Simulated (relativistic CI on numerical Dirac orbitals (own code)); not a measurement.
# Electric-dipole transitions in Md XXVI

Calculated at this level of theory: Dirac-Coulomb-Breit CI, KLI orbitals optimised for each configuration, QED by a radiative potential, unscaled Slater integrals (own radial code, finite nucleus).

CI space (outside the closed core [Kr] 4d10): 4f¹⁴5s²5p⁶5d⁸, 4f¹⁴5s²5p⁶5d⁷5f, 4f¹⁴5s²5p⁵5d⁹, 4f¹⁴5s²5p⁶5d⁷6s, 4f¹⁴5s²5p⁶5d⁷5g, 4f¹⁴5s5p⁶5d⁹, 4f¹⁴5s²5p⁵5d⁸5f, 4f¹⁴5s²5p⁶5d⁷6p, 4f¹⁴5s²5p⁶5d⁶5f6s, 4f¹⁴5s²5p⁶5d⁶6s6p, 4f¹⁴5s²5p⁵5d⁸5g, 4f¹⁴5s5p⁶5d⁸5f, 4f¹⁴5s²5p⁶5d⁷6d, 4f¹⁴5s²5p⁵5d⁸6s, 4f¹⁴5s²5p⁶5d⁷6f, 4f¹⁴5s²5p⁶5d⁷7p, 4f¹⁴5s²5p⁵5d⁸6d, 4f¹³5s²5p⁶5d⁹, 4f¹⁴5p⁶5d⁹5f, 4f¹⁴5s²5p⁶5d⁶6s², 4f¹⁴5s²5p⁶5d⁵5f6s², 4f¹⁴5s²5p⁶5d⁵5g6s², 4f¹⁴5s²5p⁵5d⁶5f6s², 4f¹⁴5p⁶5d¹⁰, 4f¹⁴5p⁵5d¹⁰5f, 4f¹⁴5p⁶5d⁹6s, 4f¹⁴5p⁵5d¹⁰6s, 4f¹⁴5p⁵5d⁹5f6s. Double excitations out of closed p, d and f shells are left out; levels of such configurations are missing from the list, as are those of other unlisted configurations, and high levels can miss mixing partners. These lack a partner that the ground configuration has and come out too high: 4f¹⁴5s²5p⁵5d⁸5g, 4f¹⁴5s²5p⁵5d⁸6d.

```
λ vac (nm)                  Lower                       Upper   A (s⁻¹)        gf  Branching (%)
    4.9412  4f¹⁴5s²5p⁶5d⁸ ³F2 [8]    4f¹⁴5s²5p⁵5d⁹ ³F°2 [370]  4.11e+12  7.53e+00           99.8
    5.1852  4f¹⁴5s²5p⁶5d⁸ ³F4 [1]  4f¹⁴5s²5p⁶5d⁷6p ³F°4 [297]  1.04e+12  3.78e+00           85.1
    5.6612  4f¹⁴5s²5p⁶5d⁸ ³F4 [1]  4f¹⁴5s²5p⁶5d⁷6p ³G°5 [265]  1.96e+12  1.03e+01           99.1
    5.6642  4f¹⁴5s²5p⁶5d⁸ ¹D2 [2]  4f¹⁴5s²5p⁶5d⁷6p ¹F°3 [273]  1.50e+12  5.04e+00           83.0
    5.6920  4f¹⁴5s²5p⁶5d⁸ ³F4 [1]  4f¹⁴5s²5p⁶5d⁷6p ³D°3 [260]  1.10e+12  3.75e+00           81.3
    5.7211  4f¹⁴5s²5p⁶5d⁸ ¹G4 [7]  4f¹⁴5s²5p⁶5d⁷6p ¹G°4 [295]  2.14e+12  9.43e+00           82.8
    5.7347  4f¹⁴5s²5p⁶5d⁸ ³F4 [1]  4f¹⁴5s²5p⁶5d⁷6p ³H°4 [257]  1.42e+12  6.28e+00           98.7
    6.0641  4f¹⁴5s²5p⁶5d⁸ ³F3 [4]  4f¹⁴5s²5p⁶5d⁷5f ³D°3 [276]  1.32e+12  5.11e+00           21.9
    6.0665  4f¹⁴5s²5p⁶5d⁸ ³F3 [4]  4f¹⁴5s²5p⁶5d⁷5f ¹G°4 [275]  2.35e+12  1.16e+01           40.9
    6.0863  4f¹⁴5s²5p⁶5d⁸ ¹G4 [7]  4f¹⁴5s²5p⁶5d⁷5f ¹H°5 [281]  6.51e+12  3.98e+01           99.8
    6.1048  4f¹⁴5s²5p⁶5d⁸ ³F4 [1]  4f¹⁴5s²5p⁶5d⁷5f ³G°5 [228]  5.30e+12  3.26e+01          100.0
    6.1050  4f¹⁴5s²5p⁶5d⁸ ¹D2 [2]  4f¹⁴5s²5p⁶5d⁷5f ¹D°2 [236]  2.38e+12  6.64e+00           99.0
    6.1084  4f¹⁴5s²5p⁶5d⁸ ³P1 [6]  4f¹⁴5s²5p⁶5d⁷5f ³P°1 [278]  4.07e+12  6.83e+00           65.0
    6.1107  4f¹⁴5s²5p⁶5d⁸ ¹D2 [2]  4f¹⁴5s²5p⁶5d⁷5f ¹D°2 [235]  3.03e+12  8.49e+00           97.2
    6.1116  4f¹⁴5s²5p⁶5d⁸ ¹D2 [2]  4f¹⁴5s²5p⁶5d⁷5f ¹F°3 [234]  4.84e+12  1.90e+01           90.8
    6.1137  4f¹⁴5s²5p⁶5d⁸ ³P2 [5]  4f¹⁴5s²5p⁶5d⁷5f ³D°2 [277]  3.10e+12  8.67e+00           54.6
    6.1327  4f¹⁴5s²5p⁶5d⁸ ³P0 [3]  4f¹⁴5s²5p⁶5d⁷5f ¹P°1 [245]  5.13e+12  8.67e+00           93.0
    6.1362  4f¹⁴5s²5p⁶5d⁸ ³F3 [4]  4f¹⁴5s²5p⁶5d⁷5f ³F°3 [272]  2.16e+12  8.52e+00           49.3
    6.1383  4f¹⁴5s²5p⁶5d⁸ ³P2 [5]  4f¹⁴5s²5p⁶5d⁷5f ³D°3 [276]  4.66e+12  1.84e+01           77.2
    6.1388  4f¹⁴5s²5p⁶5d⁸ ³F2 [8]  4f¹⁴5s²5p⁶5d⁷5f ³G°3 [298]  6.42e+12  2.54e+01           99.0
    6.1416  4f¹⁴5s²5p⁶5d⁸ ³F4 [1]  4f¹⁴5s²5p⁶5d⁷5f ³F°4 [224]  5.01e+12  2.55e+01          100.0
    6.1454  4f¹⁴5s²5p⁶5d⁸ ³P1 [6]  4f¹⁴5s²5p⁶5d⁷5f ³D°2 [277]  2.03e+12  5.75e+00           35.8
    6.1500  4f¹⁴5s²5p⁶5d⁸ ³F4 [1]  4f¹⁴5s²5p⁶5d⁷5f ³D°3 [223]  2.95e+12  1.17e+01           83.0
    6.1521  4f¹⁴5s²5p⁶5d⁸ ³F3 [4]  4f¹⁴5s²5p⁶5d⁷5f ³G°4 [270]  3.76e+12  1.92e+01           74.1
    6.1581  4f¹⁴5s²5p⁶5d⁸ ¹D2 [2]  4f¹⁴5s²5p⁶5d⁷5f ¹P°1 [231]  4.66e+12  7.95e+00           97.9
    6.1771  4f¹⁴5s²5p⁶5d⁸ ³F3 [4]  4f¹⁴5s²5p⁶5d⁷5f ³D°2 [264]  2.52e+12  7.22e+00           56.7
    6.1868  4f¹⁴5s²5p⁶5d⁸ ¹G4 [7]  4f¹⁴5s²5p⁶5d⁷5f ¹G°4 [275]  3.39e+12  1.75e+01           59.0
    6.2593  4f¹⁴5s²5p⁶5d⁸ ¹G4 [7]  4f¹⁴5s²5p⁶5d⁷5f ³F°3 [272]  1.71e+12  7.02e+00           39.0
    6.2759  4f¹⁴5s²5p⁶5d⁸ ¹G4 [7]  4f¹⁴5s²5p⁶5d⁷5f ³G°4 [270]  1.30e+12  6.91e+00           25.6
    6.5418  4f¹⁴5s²5p⁶5d⁸ ³F2 [8]  4f¹⁴5s²5p⁶5d⁷5f ³F°2 [283]  3.12e+12  1.00e+01           93.5
```

Terms are leading LS components. Brackets give the number of a level in order of energy, since labels repeat. The list gives strong lines, with weight on those to low levels, without lines whose two gauges differ by over a factor of 2.5, among the lowest 400 of 6996 levels, so that lines to higher ones, which can be the strongest, are missing. Levels whose partners in the same complex of configurations lie outside the list can be far off, and so can their lines. Rates are taken at the computed energies, electric ones in the length gauge.

At this charge energies of transitions that change n are usually good to better than 1 %, and those within a shell (Δn = 0) to a few per cent. Terms inside the open d or f shell come out 10 to 20 % too wide with unscaled integrals.

LS names give the leading component of a level, which can be under half, so a name can repeat, a term be missing and a line seem to break the LS rules.

Cost: the calculation behind this took 12 s on one thread of Intel Xeon Platinum 8259CL (Skylake/Cascade Lake). The host was shared with other jobs.
